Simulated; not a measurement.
Results of a calculation; reference values are marked as such.
Species: Bk73+. Configuration: [Ar] 3d6 (the NIST ground configuration). Level of theory: Dirac Kohn-Sham, LB94 model potential, spin-unpolarised, spherical densities, finite nucleus; open shells fill j = l - 1/2 first; Fermi nuclear charge, rms radius 5.82 fm (estimated from 0.836 A^(1/3) + 0.57 fm) (a radial shooting solver on a logarithmic mesh with Libxc functionals).

Radial electron density D(r) = 4 pi r^2 rho(r):

```
   r/bohr * D(r) (the largest magnitude, 180, reaches the edge; | marks zero)
0.0007122 |     *
0.0007966 |      *
0.0008839 |       *
0.0009887 |        *
 0.001097 |         *
 0.001227 |           *
 0.001362 |            *
 0.001523 |              *
  0.00169 |                *
  0.00189 |                  *
 0.002097 |                     *
 0.002346 |                       *
 0.002603 |                          *
 0.002911 |                            *
  0.00323 |                               *
 0.003613 |                                  *
 0.004009 |                                    *
 0.004485 |                                       *
 0.004976 |                                         *
 0.005521 |                                           *
 0.006176 |                                             *
 0.006853 |                                              *
 0.007665 |                                              *
 0.008505 |                                              *
 0.009513 |                                             *
  0.01056 |                                            *
  0.01181 |                                           *
   0.0131 |                                         *
  0.01465 |                                        *
  0.01626 |                                        *
  0.01819 |                                        *
  0.02018 |                                         *
  0.02257 |                                           *
  0.02504 |                                             *
  0.02801 |                                                 *
  0.03108 |                                                   *
  0.03477 |                                                     *
  0.03858 |                                                      *
  0.04315 |                                                     *
  0.04788 |                                                  *
  0.05312 |                                             *
  0.05942 |                                        *
  0.06593 |                                     *
  0.07375 |                                  *
  0.08183 |                                  *
  0.09153 |                                   *
   0.1016 |                                     *
   0.1136 |                                      *
    0.126 |                                    *
    0.141 |                                *
   0.1564 |                         *
    0.175 |                  *
   0.1942 |           *
   0.2172 |      *
    0.241 |  *
   0.2695 |*
   0.2991 *
   0.3345 *
   0.3712 *
   0.4151 *
   0.4606 *
```

D(r) has 3 maxima, at r = 0.00791, 0.0380, 0.112 bohr, and minima at 0.0171, 0.0786 bohr, inside which lie 2.12, 11.22 electrons.

The run behind this took 0.09 s of wall time on one thread (processor not recorded).
